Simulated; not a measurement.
A geometry optimisation was started from the structure below. [Cl3Ge]+, multiplicity 1.

```xyz
4

Cl    -1.4959    -1.3745     0.0412
Ge    -0.0153     0.0013     0.0053
Cl    -0.4657     1.9686    -0.0464
Cl     1.9769    -0.5953    -0.0001
```
Charge +1, spin multiplicity 1.

Where does a relaxation with B3LYP (VWN5)/def2-TZVP, unrestricted take it?

After 4 energy evaluations the energy has fallen by 1.11 kcal/mol and the intended bonds are there. The end point (D3h): minimum.

Final geometry:
Bond lengths (Å): Cl1–Ge2 2.064, Ge2–Cl3 2.064, Ge2–Cl4 2.064; angles (°): Cl1–Ge2–Cl3 120.0, Cl1–Ge2–Cl4 120.0, Cl3–Ge2–Cl4 120.0.

No other multiplicity that converged ends lower. At the end point <S²> = 0.00. Bonds are judged by distance (1.2 times the sum of covalent radii, 1.32 for bridging hydrogen, 1.5 where pieces are held stiffly; atoms across a flat four-ring of two O, N, S or halogen bridges, and doubly bridged s-block atoms, are not joined).
